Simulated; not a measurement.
Values are calculated unless marked as measured or tabulated.
All-electron atom: Os II in [Xe] 4f14 5d6 6s1. Level of theory: scalar-relativistic Kohn-Sham, BLYP, spin-polarised, spherical densities, finite nucleus; open shells are filled with parallel spins first (spin-orbit coupling, left out, can overturn this in heavy ions); Fermi nuclear charge, rms radius 5.4126 fm (a radial shooting solver on a logarithmic mesh with Libxc functionals).

Radial electron density D(r) = 4 pi r^2 rho(r):

| r (bohr) | D(r) (e/bohr) | spin D(r) |
|---|---|---|
| 0.003014 | 40.00 | 0.00221 |
| 0.003481 | 47.32 | 0.00257 |
| 0.004052 | 55.83 | 0.00295 |
| 0.004717 | 64.93 | 0.00332 |
| 0.005491 | 74.30 | 0.00363 |
| 0.006393 | 83.43 | 0.00382 |
| 0.007442 | 91.70 | 0.00384 |
| 0.008664 | 98.41 | 0.00362 |
| 0.01009 | 102.9 | 0.00310 |
| 0.01174 | 104.6 | 0.00226 |
| 0.01367 | 103.5 | 0.00115 |
| 0.01591 | 100.2 | -0.0000583 |
| 0.01853 | 96.01 | -0.00101 |
| 0.02157 | 93.01 | -0.00116 |
| 0.02511 | 93.44 | 0.000273 |
| 0.02923 | 98.94 | 0.00428 |
| 0.03403 | 109.6 | 0.0120 |
| 0.03961 | 123.2 | 0.0247 |
| 0.04612 | 135.3 | 0.0437 |
| 0.05369 | 141.0 | 0.0707 |
| 0.0625 | 137.4 | 0.107 |
| 0.07276 | 126.1 | 0.152 |
| 0.08403 | 114.4 | 0.198 |
| 0.09783 | 108.8 | 0.240 |
| 0.1139 | 113.8 | 0.254 |
| 0.1326 | 124.6 | 0.217 |
| 0.1543 | 129.7 | 0.127 |
| 0.1797 | 119.9 | 0.0200 |
| 0.2092 | 97.55 | -0.0277 |
| 0.2435 | 76.01 | 0.0549 |
| 0.2835 | 68.08 | 0.260 |
| 0.33 | 73.81 | 0.468 |
| 0.3842 | 81.04 | 0.515 |
| 0.4473 | 77.88 | 0.340 |
| 0.5207 | 63.25 | 0.0816 |
| 0.6062 | 45.02 | -0.00667 |
| 0.7057 | 30.95 | 0.267 |
| 0.8215 | 23.06 | 0.898 |
| 0.9564 | 18.89 | 1.69 |
| 1.113 | 15.52 | 2.38 |
| 1.296 | 11.90 | 2.77 |
| 1.509 | 8.392 | 2.80 |
| 1.757 | 5.592 | 2.53 |
| 2.029 | 3.716 | 2.11 |
| 2.362 | 2.369 | 1.58 |
| 2.75 | 1.443 | 1.06 |
| 3.201 | 0.8034 | 0.619 |
| 3.726 | 0.3913 | 0.310 |
| 4.338 | 0.1607 | 0.129 |
| 5.05 | 0.05369 | 0.0433 |
| 5.879 | 0.01408 | 0.0114 |
| 6.844 | 0.002791 | 0.00224 |
| 7.968 | 0.0004008 | 0.000319 |

D(r) has 4 maxima, at r = 0.0119, 0.0546, 0.152, 0.400 bohr, and minima at 0.0230, 0.0986, 0.283 bohr, inside which lie 1.90, 11.08, 29.97 electrons.

The calculation behind this needed 0.4 s (wall time) on one thread (processor not recorded).
